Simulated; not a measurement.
The numbers below are computed, except where a source is named.
Xe V, 50 electrons, occupied as [Kr] 4d10 5s1.5 5p2 6p0.5 (fractional occupations, a model configuration). Level of theory: scalar-relativistic Kohn-Sham, SCAN, spin-polarised, spherical densities, finite nucleus; open shells are filled with parallel spins first (spin-orbit coupling, left out, can overturn this in heavy ions); meta-GGA in the generalised Kohn-Sham scheme; Fermi nuclear charge, rms radius 4.7859 fm (a radial shooting solver on a logarithmic mesh with Libxc functionals).

Normalised radial functions P(r) = r R(r), r in bohr:

| r | 4p down | 4d up | 5p up |
|---|---|---|---|
| 0.001455 | 0.0026 | 0.0000 | 0.0010 |
| 0.001972 | 0.0044 | 0.0000 | 0.0018 |
| 0.002673 | 0.0075 | 0.0001 | 0.0030 |
| 0.003594 | 0.0126 | 0.0001 | 0.0051 |
| 0.00487 | 0.0214 | 0.0003 | 0.0086 |
| 0.0066 | 0.0360 | 0.0007 | 0.0144 |
| 0.008874 | 0.0590 | 0.0015 | 0.0237 |
| 0.01203 | 0.0963 | 0.0035 | 0.0386 |
| 0.01617 | 0.1508 | 0.0077 | 0.0604 |
| 0.02191 | 0.2295 | 0.0170 | 0.0919 |
| 0.0297 | 0.3291 | 0.0363 | 0.1317 |
| 0.03993 | 0.4297 | 0.0732 | 0.1718 |
| 0.05412 | 0.4942 | 0.1419 | 0.1970 |
| 0.07276 | 0.4509 | 0.2508 | 0.1785 |
| 0.09861 | 0.2239 | 0.4060 | 0.0858 |
| 0.1336 | -0.1903 | 0.5703 | -0.0812 |
| 0.1797 | -0.6085 | 0.6486 | -0.2454 |
| 0.2435 | -0.7243 | 0.5130 | -0.2776 |
| 0.33 | -0.2620 | 0.0775 | -0.0685 |
| 0.4437 | 0.5813 | -0.5388 | 0.2729 |
| 0.6013 | 1.2460 | -1.0600 | 0.4493 |
| 0.8085 | 1.2429 | -1.1673 | 0.2088 |
| 1.096 | 0.7465 | -0.8751 | -0.3498 |
| 1.485 | 0.2704 | -0.4585 | -0.7903 |
| 1.996 | 0.0573 | -0.1658 | -0.8121 |
| 2.706 | 0.0058 | -0.0348 | -0.4797 |
| 3.667 | 0.0003 | -0.0034 | -0.1578 |
| 4.93 | 0.0000 | -0.0001 | -0.0284 |
| 6.682 | 0.0000 | 0.0000 | -0.0020 |
| 8.983 | 0.0000 | 0.0000 | 0.0000 |
| 12.17 | 0.0000 | 0.0000 | 0.0000 |

4p down: eigenvalue -195.04 eV, 2 radial nodes at r = 0.118, 0.364 bohr, <r> = 0.763 bohr, 90 % of the charge inside 1.11 bohr. 4d up: eigenvalue -110.98 eV, 1 radial node at r = 0.344 bohr, <r> = 0.871 bohr, 90 % of the charge inside 1.32 bohr. 5p up: eigenvalue -51.825 eV, 3 radial nodes at r = 0.117, 0.351, 0.916 bohr, <r> = 1.90 bohr, 90 % of the charge inside 2.72 bohr.

Empty levels of this run are not shown, since the potential may be unsettled where no density lies.

Cost: the run behind this needed 0.29 s of wall time on one thread (processor not recorded).
